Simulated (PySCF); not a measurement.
Precursor series Zn OCH3-N(CH3)2. Isolated molecules, 0 K electronic values unless said otherwise. One relaxed conformer stands for each flexible species; it need not be the lowest.

The LUMO from two functionals at the same geometries (r2SCAN-D4/def2-SVP), both in PySCF: PBE-D3(BJ)/def2-TZVP and TPSSh-D3(BJ)/def2-TZVP. 

| species | TPSSh-D3(BJ)/def2-TZVP (eV) |
|---|---|
| 0 of 2 OCH3 replaced by N(CH3)2 ([Zn(OCH3)2]) | -1.34 |
| 1 of 2 OCH3 replaced by N(CH3)2 | -0.93 |
| 2 of 2 OCH3 replaced by N(CH3)2 | -0.49 |

Task: What does PBE-D3(BJ)/def2-TZVP give for each?

Result: 
- 0 of 2 OCH3 replaced by N(CH3)2 ([Zn(OCH3)2]): -1.90
- 1 of 2 OCH3 replaced by N(CH3)2: -1.47
- 2 of 2 OCH3 replaced by N(CH3)2: -1.03
Over these rows, drawn at random from the members with no instability flagged (it was tested for open shells, ions and some series alone), PBE minus TPSSh-D3(BJ): mean -0.55 eV, from -0.56 eV to -0.54 eV.
